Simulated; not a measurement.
Gas-phase electronic energies from the program, PBE0-D4/def2-TZVP geometries. CCSD(T)/CBS adds triple-zeta CCSD(T) − MP2 to the extrapolated MP2 energy (def2 sets, frozen cores). This one scheme is used for every species. DFT in def2-TZVPP. For Ge outer-core shells are correlated without core-valence functions, which leaves a few kJ/mol of doubt a bond. Scalar relativity is left out up to krypton. One conformer a species, not always the lowest.

Consider the cleavage of the Si–Si bond: `[SiH3][SiH2][SiH2][SiH2][GeH3]` + `O=CO` → `O=CO[SiH2][SiH3]` + `[SiH3][SiH2][GeH3]`.

`[SiH3][SiH2][SiH2][SiH2][GeH3]`:

Z-matrix (Å, degrees):
```
Si
Si 1 2.338
H 1 1.488 2 109.5
H 1 1.488 2 111.4 3 120.3
H 1 1.488 2 109.9 3 -119.0
Si 2 2.339 1 109.5 3 60.7
H 2 1.490 1 109.2 3 -58.2
H 2 1.490 1 110.2 3 -177.0
Si 6 2.337 2 108.4 1 -50.5
H 6 1.490 2 110.4 1 -170.5
H 6 1.490 2 109.7 1 70.1
Ge 9 2.380 6 109.7 2 -50.5
H 9 1.489 6 111.2 2 -172.0
H 9 1.490 6 109.1 2 68.7
H 12 1.538 9 110.3 6 -57.3
H 12 1.538 9 111.4 6 -177.9
H 12 1.538 9 110.0 6 61.9
```

`O=CO`:

Cartesian coordinates in Å:
```
O -1.305 0.185 0.215
C -0.273 -0.198 -0.247
O 0.940 0.148 0.191
H -0.178 -0.889 -1.096
H 0.815 0.754 0.937
```

`O=CO[SiH2][SiH3]`:

Z-matrix (Å, degrees):
```
Si
Si 1 2.341
O 1 1.712 2 111.7
H 1 1.484 2 112.5 3 -121.5
H 1 1.483 2 113.1 3 114.0
H 2 1.482 1 111.1 3 94.2
H 2 1.490 1 108.9 3 -145.7
H 2 1.487 1 109.1 3 -27.6
C 3 1.324 1 117.4 2 -49.7
O 9 1.201 3 124.3 1 0.5
H 9 1.099 3 111.7 1 -179.7
```

`[SiH3][SiH2][GeH3]`:

Z-matrix (Å, degrees):
```
Si
Si 1 2.337
H 1 1.488 2 109.7
H 1 1.488 2 111.3 3 120.4
H 1 1.488 2 109.7 3 -119.2
Ge 2 2.380 1 110.4 3 59.6
H 2 1.490 1 109.9 3 -179.8
H 2 1.490 1 109.9 3 -61.0
H 6 1.538 2 110.2 1 -59.7
H 6 1.538 2 110.2 1 59.6
H 6 1.538 2 111.3 1 179.9
```

```
    level  ΔE (kJ/mol)
r2SCAN-D4        -52.5
  ωB97M-V        -61.8
  r2SCANh        -55.2
    BHLYP        -75.7
```

(1) What does CCSD(T)/CBS give? (Estimate.)

Largest T1 diagnostic among the species: 0.016.

## Answers

(1) The program gave: -58.2 kJ/mol. The listed levels differ from it by 5.7, -3.6, 3.0, -17.5 kJ/mol.

Leaving LDA and LC-ωPBE aside and taking each functional with its dispersion term where it has one, the values, not all of them listed here, spread over 32.5 kJ/mol, from B2PLYP to PBE-D4. In def2-TZVPP, CCSD(T) changes the Hartree–Fock value by +29.8 kJ/mol (the triples alone add +4.0 kJ/mol) and MP2 changes it by +26.8 kJ/mol.

CCSD(T)/CBS has its own doubt, a few kJ/mol and more with outer-core shells, so smaller differences from it don't rank the levels.

Wall times of runs on species here (5 to 17 atoms): LC-wPBE/def2-TZVPP single point (3 runs), 1.6 to 2.8 s each on 2 to 4 threads; r2SCAN-D4/def2-TZVPP single point (4 runs), 2.3 to 5.5 s each on 2 to 4 threads, plus one NVIDIA H100 GPU for one of the runs; wB97M-V/def2-TZVPP single point (4 runs), 4.5 to 13 s each on 2 to 4 threads, plus one NVIDIA H100 GPU for one of the runs; PBE0-D4/def2-TZVP vibrational analysis (3 runs), 51 s to 2.7 min each on 2 to 4 threads. They ran on various AMD EPYC and Arm Neoverse processors (where recorded). Some hosts and some GPUs were shared, and the program was a development build.
